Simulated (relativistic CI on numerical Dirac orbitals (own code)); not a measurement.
# Hs11+: computed level list

Calculated at this level of theory: Dirac-Coulomb-Breit CI, separate exchange-only KLI orbitals for each configuration, model QED, unscaled Slater integrals (own radial code, finite nucleus).

Configurations in the expansion (outside the closed core [Xe] 4f14): 5d10 5f11 6s2 6p6, 5d10 5f13 6s2 6p4, 5d10 5f12 6s2 6p5, 5d10 5f13 6s 6p5, 5d10 5f13 6p6, 5d10 5f12 6s 6p6, 5d10 5f12 6s2 6p4 7s, 5d10 5f10 6s2 6p6 6d, 5d10 5f11 6s 6p6 6d, 5d10 5f12 6s 6p5 7s, 5d9 5f12 6s2 6p6, 5d10 5f9 6s2 6p6 7s2, 5d10 5f12 6p6 7s, 5d8 5f13 6s2 6p6, 5d9 5f13 6s 6p6. Levels of other configurations are missing.

```tsv
No.	Configuration	Term	J	E (eV)	%	Landé g	Lifetime (s)
1	5f13 6p4(1D)	2G°	9/2	0.0000	49	1.198	
2	5f13 6p4(3P)	4G°	11/2	0.0949	71	1.219	1.29e+03
3	5f13 6p4(3P)	2D°	3/2	0.7129	63	0.943	
4	5f13 6p4(1D)	2F°	7/2	0.7692	45	1.200	8.93e-01
5	5f13 6p4(1D)	2D°	5/2	1.4917	47	1.141	9.37e-01
6	5f13 6p4(1S)	2F°	7/2	4.2880	71	1.125	4.31e-02
7	5f13 6p4(1D)	2F°	5/2	4.5307	35	1.005	1.78e-03
8	5f13 6p4(3P)	4D°	3/2	5.0743	50	0.955	2.03e-03
9	5f13 6p4(3P)	4D°	1/2	5.2744	73	0.178	1.57e-03
10	5f13 6p4(3P)	2G°	9/2	5.4953	40	1.072	7.75e-04
11	5f13 6p4(1D)	2G°	7/2	5.8953	40	1.048	7.73e-04
12	5f13 6p4(1S)	2F°	5/2	9.2958	69	0.870	9.79e-04
13	5f12(3H) 6p5	4H°	13/2	13.8725	70	1.183	2.18e-03
14	5f12(3H) 6p5	4I°	15/2	14.1071	97	1.195	1.24e-02
15	5f12(3H) 6p5	4G°	11/2	14.1504	47	1.175	1.78e-03
16	5f12(1G) 6p5	2G°	9/2	14.3598	53	1.138	1.82e-03
17	5f12(3F) 6p5	4G°	11/2	14.8104	54	1.183	3.26e-03
18	5f12(3F) 6p5	2D°	5/2	15.1086	46	1.092	1.23e-03
19	5f12(1G) 6p5	2F°	7/2	15.6318	37	1.152	8.91e-04
20	5f12(1D) 6p5	2P°	1/2	16.5604	55	0.798	8.55e-04
21	5f12(3H) 6p5	2G°	9/2	16.7849	60	1.120	1.24e-03
22	5f12(1D) 6p5	2F°	7/2	17.3258	58	1.149	1.79e-03
23	5f12(1D) 6p5	2D°	3/2	17.3704	32	1.065	8.40e-04
24	5f12(3H) 6p5	4H°	11/2	18.0610	54	1.103	6.70e-04
25	5f12(3H) 6p5	4G°	9/2	18.1504	48	1.073	7.03e-04
26	5f12(1D) 6p5	2D°	5/2	18.3308	49	1.091	1.04e-03
27	5f12(3H) 6p5	4I°	13/2	19.0771	65	1.094	5.51e-04
28	5f12(3F) 6p5	4D°	3/2	19.2854	52	1.000	5.95e-04
29	5f12(3H) 6p5	2G°	7/2	19.3097	43	0.989	5.67e-04
30	5f12(3F) 6p5	4F°	9/2	19.4107	28	1.106	6.27e-04
```

Energies count from the lowest computed level; ° marks odd parity; lifetimes are radiative, by E1, M1, E2, M2 decay to levels of this space only; some are left blank where a channel outside the calculation adds to the decay or the decay crosses a small, uncertain gap. Percentages are summed over parent terms; the parents shown are those of the largest component, closed shells are left out there.

The mean weight of the leading LS term, summed over parents, in these 30 levels is 53 %, and that of the leading jj configuration (from the same eigenvectors) 96 %, so jj coupling describes them better and the LS labels are nominal.

At this charge transitions that keep the count of f electrons are usually good to a few per cent. Levels and lines within the n = 5 or 6 shells can be off by up to 10 % or somewhat more, and those that change n by about 2 %, since core polarisation is missing. Levels that differ in their count of f electrons can be misplaced by several ten thousand cm⁻¹, since the correlation energy of f electrons is missing or only estimated; rates across such gaps can be off by orders of magnitude. The computed lowest level isn't the tabulated ground level, which NIST ASD gives as 5f11 4I°15/2; for such ions that label comes from theory and may be the wrong one.

LS names give the leading component of a level, which can be under half, so a name can repeat, a term be missing and a line seem to break the LS rules.

The calculation behind this needed 2.1 s on one thread (processor not recorded).
